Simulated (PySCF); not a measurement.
Molecule: SMILES [C@@H]1(F)OCC(=O)C1, C4H5FO2.

Geometry (Å), atoms numbered from 1 in this order:
```xyz
12

O     0.577   -2.251   -0.406
C     0.342   -1.110   -0.137
C     1.357   -0.021    0.163
O     0.618    1.104    0.610
C    -0.658    1.031    0.103
F    -0.696    1.613   -1.158
C    -1.019   -0.446   -0.037
H     2.062   -0.310    0.944
H     1.915    0.214   -0.753
H    -1.328    1.633    0.726
H    -1.623   -0.641   -0.921
H    -1.546   -0.817    0.842
```

Frames of a GFN2-xTB Langevin trajectory at 400 K; GIAO PBE0/pcSseg-1 shieldings in PySCF 2.14.0 with density-fitted response routines, gas phase, non-relativistic; equivalent atoms averaged within each frame.

Shifts are taken against calculated references (same method and geometry level): H2O for 17O (σ = 336.08 ppm); 13C (σ = 186.93 ppm), 1H (σ = 31.72 ppm) vs TMS; 19F (σ = 170.95 ppm) against CFCl3. The references are static minima.

Problem. How do the shifts (ppm) fluctuate along the trajectory?

Solution. 
```csv
time (fs),O1,O4,C2,C5,C3,C7,F6,H10,H9,H8
optimised geometry,656.8,98.7,217.0,116.1,74.0,46.9,-134.5,6.40,4.47,4.23
250,678.9,110.3,216.2,110.6,72.9,47.3,-139.4,6.08,4.72,3.46
425,636.4,98.7,208.5,121.3,84.5,45.1,-85.4,7.04,5.17,5.26
625,641.4,127.5,217.5,117.7,75.1,51.6,-94.3,6.09,4.22,5.13
800,673.7,106.9,225.8,118.0,76.4,54.2,-123.7,6.94,4.50,4.18
1000,671.9,108.1,216.6,116.0,73.1,47.0,-128.3,6.70,4.67,3.70
mean of frames,660.5,110.3,216.9,116.7,76.4,49.0,-114.2,6.57,4.66,4.35
standard deviation,19.9,10.6,6.1,3.9,4.7,3.7,23.2,0.46,0.35,0.82
```

5 frames give an uncertainty of the mean of about the standard deviation over 2.2 at best, since frames this close in time may not be independent; classical motion lacks zero-point vibration, and the reference would need the same averaging.

Time and hardware: 6 timed runs behind this (PBE0/pcSseg-1 NMR shielding; inputs of 12 atoms) took 12 to 24 s of wall time each (median 17 s), on one thread of Arm Neoverse V2 (where recorded). Some hosts were shared, so the times are rough.
